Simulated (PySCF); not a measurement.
Compound: MgMe(SMe), C2H6MgS.
Bonds: Mg1–C2, Mg1–S6, S6–C7. Hydrogens: H3, H4, H5 on C2; H8, H9, H10 on C7.

Computed, not measured: PBE0-D3(BJ)/def2-SVP geometry optimisation, gas phase in PySCF 2.14.0.

**Question.** How far are the bound atoms from Mg1?

**Answer.** 2 atoms: C2 2.087 Å, S6 2.319 Å. The nearest atom not counted as bound is H5, at 2.69 Å (others tie with it).

**Question.** What is the shape at Mg1?

**Answer.** Linear: angle 178.7°.

**Question.** What are the other bond lengths?

**Answer.** C2–H3, C2–H4, C2–H5 1.103 Å; S6–C7 1.833 Å; C7–H8, C7–H9, C7–H10 1.099 Å.

**Question.** Give some angles away from the centre.

**Answer.** Mg1–S6–C7 103.8°.

**Question.** What are the rotational constants (commonest isotopes, rigid rotor)?

**Answer.** A = 13588, B = 1717, C = 1555 MHz: a near-prolate asymmetric top.

Point group: near Cs, missed by 0.30 Å at most; the miss may be what the optimiser left on a soft mode. Charge 0, singlet. No PBE0-D3(BJ)/def2-SVP frequencies stand behind this structure, so it isn't proved a minimum.

The run took 41 s wall on one thread, x86-64 server, no GPU (shared host). These figures are those of the optimisation.
